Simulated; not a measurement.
Species: Lu4+. Configuration: [Kr] 4d10 4f13 5s1.5 5p6 6s0.5 (fractional occupations, a model configuration).

Calculated with a radial shooting solver on a logarithmic mesh with Libxc functionals: non-relativistic Kohn-Sham, PBE, spin-polarised, spherical densities, point nucleus; open shells are filled with parallel spins first (spin-orbit coupling, left out, can overturn this in heavy ions); relativity is left out, which matters for an element this heavy.

Energy parts (hartree):
part                       energy
total                 -13851.0848
kinetic                13847.4174
electron-nucleus      -32856.3070
Hartree                 5442.3268
exchange-correlation    -284.5220

Orbitals (lengths in bohr, moments of r in powers of bohr):
| orbital | occ. | eigenvalue (hartree) | <1/r> |
|---|---|---|---|
| 1s up | 1 | -2150.542 | 70.45 |
| 1s down | 1 | -2150.540 | 70.45 |
| 2s up | 1 | -351.6009 | 16.48 |
| 2s down | 1 | -351.5984 | 16.48 |
| 2p up | 3 | -336.4127 | 16.51 |
| 2p down | 3 | -336.4106 | 16.51 |
| 3s up | 1 | -80.54367 | 6.306 |
| 3s down | 1 | -80.51858 | 6.307 |
| 3p up | 3 | -73.58329 | 6.253 |
| 3p down | 3 | -73.56038 | 6.254 |
| 3d up | 5 | -60.61250 | 6.170 |
| 3d down | 5 | -60.59582 | 6.171 |
| 4s up | 1 | -17.12182 | 2.706 |
| 4s down | 1 | -17.08259 | 2.705 |
| 4p up | 3 | -14.27012 | 2.612 |
| 4p down | 3 | -14.23085 | 2.612 |
| 4d up | 5 | -9.10732 | 2.409 |
| 4d down | 5 | -9.06762 | 2.408 |
| 4f up | 7 | -2.50753 | 1.939 |
| 4f down | 6 | -2.46655 | 1.938 |
| 5s up | 1 | -3.60410 | 1.066 |
| 5s down | 0.5 | -3.56868 | 1.064 |
| 5p up | 3 | -2.78703 | 0.9615 |
| 5p down | 3 | -2.75387 | 0.9592 |
| 5d up | 0 | -1.55368 | 0.7245 |
| 5d down | 0 | -1.52479 | 0.7230 |
| 6s up | 0.5 | -1.25951 | 0.4651 |
| 6s down | 0 | -1.22643 | 0.4702 |
| 6p up | 0 | -1.03800 | 0.4134 |

The highest occupied level is 6s up at -34.273 eV. The configuration is held as typed, so some empty levels lie below it. The density falls to 0.001 e/bohr^3 at r = 3.50 bohr. The spin density at the nucleus is 65.28 e/bohr^3 (1s 0.17, 2s -0.05, 3s -0.94, 4s 0.37, 5s 54.59, 6s 11.15).

Time and hardware: the calculation behind this took 0.28 s on one thread (processor not recorded).
